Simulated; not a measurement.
Values are calculated unless marked as measured or tabulated.
Cf3+, configuration [Hg] 5f9 6p4 7p2 (not the ground configuration). Level of theory: scalar-relativistic Kohn-Sham, exchange-only B88, spin-polarised, spherical densities, point nucleus; open shells are filled with parallel spins first (spin-orbit coupling, left out, can overturn this in heavy ions) (a radial shooting solver on a logarithmic mesh with Libxc functionals).

Normalised radial functions P(r) = r R(r), r in bohr:

r            6p up    5f up  5f down
0.0008192   0.0022   0.0000   0.0000
0.001128    0.0037   0.0000   0.0000
0.001541    0.0060   0.0000   0.0000
0.002122    0.0098   0.0000   0.0000
0.0029      0.0158   0.0000   0.0000
0.003961    0.0253   0.0000   0.0000
0.005455    0.0404   0.0000   0.0000
0.007453    0.0621   0.0001   0.0001
0.01026     0.0930   0.0002   0.0002
0.01402     0.1303   0.0007   0.0007
0.01931     0.1682   0.0021   0.0021
0.02638     0.1866   0.0060   0.0060
0.03633     0.1552   0.0167   0.0168
0.04963     0.0481   0.0423   0.0427
0.06834    -0.1247   0.1002   0.1012
0.09337    -0.2500   0.2055   0.2075
0.1286     -0.1678   0.3639   0.3673
0.1757      0.1367   0.5098   0.5143
0.24        0.3551   0.5148   0.5186
0.3305      0.1067   0.2344   0.2345
0.4515     -0.3980  -0.2909  -0.2967
0.6218     -0.4429  -0.8230  -0.8308
0.8494      0.1937  -1.0367  -1.0385
1.17        0.8566  -0.8934  -0.8863
1.598       0.9168  -0.5754  -0.5713
2.201       0.5214  -0.2668  -0.2713
3.007       0.1697  -0.0877  -0.0912
4.14        0.0267  -0.0169  -0.0180
5.656       0.0017  -0.0016  -0.0019
7.79        0.0000  -0.0001  -0.0001
10.64       0.0000  0.0000  0.0000

6p up: eigenvalue -62.093 eV, 4 radial nodes at r = 0.0546, 0.155, 0.353, 0.786 bohr, <r> = 1.54 bohr, 90 % of the charge inside 2.20 bohr. 5f up: eigenvalue -44.985 eV, 1 radial node at r = 0.384 bohr, <r> = 1.09 bohr, 90 % of the charge inside 1.70 bohr. 5f down: eigenvalue -40.352 eV, 1 radial node at r = 0.384 bohr, <r> = 1.09 bohr, 90 % of the charge inside 1.71 bohr.

Timing: the calculation behind this took 0.5 s of wall time on one thread (processor not recorded).
